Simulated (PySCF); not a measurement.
Calculation: PBE-D3(BJ)/def2-TZVP // PBE0-D4/def2-TZVP (PySCF). Isolated molecules, 0 K electronic values unless said otherwise. One relaxed conformer stands for a flexible species; it need not be the lowest. Excitations are Tamm–Dancoff values on a coarser integration grid. The basis has no diffuse functions, so Rydberg states are missing or too high.

Reference species (SMILES): `[CH3][In]([CH3])[SH]` (C–In–S–H torsion 0°) (neutral, multiplicity 1).

- T1 excitation (TDA): 3.97 eV
- LUMO: -1.65 eV
- HOMO: -5.87 eV

Changed species: `[CH3][In]([SH])[SH]` (S–In–S–H torsion 180°, S–In–S–H torsion 0°) (2 of 3 CH3 replaced by SH; the reference has 1 of 3 CH3 replaced by SH).

Task: Give the shifts of the T1 excitation (TDA), LUMO and HOMO.

Result: the T1 excitation (TDA) goes up by 0.11 eV, to 4.08 eV; the LUMO decreases by 0.15 eV, to -1.80 eV; the HOMO drops by 0.17 eV, to -6.04 eV.
